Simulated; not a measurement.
Starting geometry of a relaxation: Germylsilane (intended: SMILES [SiH3][GeH3]), positions of Si1 and Ge2 exchanged.

```xyz
8

Si     1.1093    -0.1116    -0.0155
Ge    -1.2092     0.1237     0.0179
H     -1.7911    -0.7067     1.0728
H     -1.5798     1.5178     0.2652
H     -1.7810    -0.2892    -1.2645
H      1.6129    -1.4281    -0.5297
H      1.8482     0.8828    -0.8624
H      1.7907     0.0113     1.3162
```
Charge 0, spin multiplicity 1.

Method: PBE/def2-TZVP, restricted.

After 9 energy evaluations the energy has fallen by 6.29 kcal/mol and it is the intended molecule with like atoms exchanged. The end point (C3v): minimum.

Final geometry:
```xyz
8

Si     1.2004    -0.1220    -0.0172
Ge    -1.1764     0.1195     0.0169
H     -1.8129    -0.8580     1.0345
H     -1.5759     1.5603     0.4176
H     -1.7782    -0.1774    -1.3781
H      1.5725    -1.5169    -0.4089
H      1.8022     0.8300    -1.0017
H      1.7684     0.1644     1.3367
```

Bonds are judged by distance (1.2 times the sum of covalent radii, 1.32 for bridging hydrogen, 1.5 where pieces are held stiffly; atoms across a flat four-ring of two O, N, S or halogen bridges, and doubly bridged s-block atoms, are not joined).
